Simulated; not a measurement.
All-electron atom: the ruthenium ion Ru+ in [Kr] 4d7 (the NIST ground configuration). All-electron calculation, Dirac Kohn-Sham, BLYP, spin-unpolarised, spherical densities, point nucleus; open shells are shared between the two j in proportion to 2j + 1. Program: a radial shooting solver on a logarithmic mesh with Libxc functionals.

Unscreened Slater integrals over Kohn-Sham orbitals (eV). Large and small components are both included.

| integral | value |
|---|---|
| F0(4d5/2,4d5/2) | 14.999 |
| F2(4d5/2,4d5/2) | 7.2825 |
| F4(4d5/2,4d5/2) | 4.6893 |
| F0(4d5/2,4d3/2) | 15.100 |
| F2(4d5/2,4d3/2) | 7.3349 |
| G2(4d5/2,4d3/2) | 7.3322 |
| G4(4d5/2,4d3/2) | 4.7231 |
| F0(4d5/2,4p3/2) | 17.492 |
| F2(4d5/2,4p3/2) | 8.2885 |
| G1(4d5/2,4p3/2) | 10.256 |
| G3(4d5/2,4p3/2) | 6.2071 |
| F0(4d5/2,4p1/2) | 17.651 |
| G3(4d5/2,4p1/2) | 6.1227 |
| F0(4d3/2,4d3/2) | 15.204 |
| F2(4d3/2,4d3/2) | 7.3897 |
| F0(4d3/2,4p3/2) | 17.647 |
| F2(4d3/2,4p3/2) | 8.4058 |
| G1(4d3/2,4p3/2) | 10.439 |
| G3(4d3/2,4p3/2) | 6.3206 |
| F0(4d3/2,4p1/2) | 17.811 |
| G1(4d3/2,4p1/2) | 10.315 |
| F0(4p3/2,4p3/2) | 21.529 |
| F2(4p3/2,4p3/2) | 11.263 |
| F0(4p3/2,4p1/2) | 21.825 |
| G2(4p3/2,4p1/2) | 11.394 |
| F0(4p1/2,4p1/2) | 22.137 |

Run time: the calculation behind this needed 0.16 s (wall time) on one thread (processor not recorded).
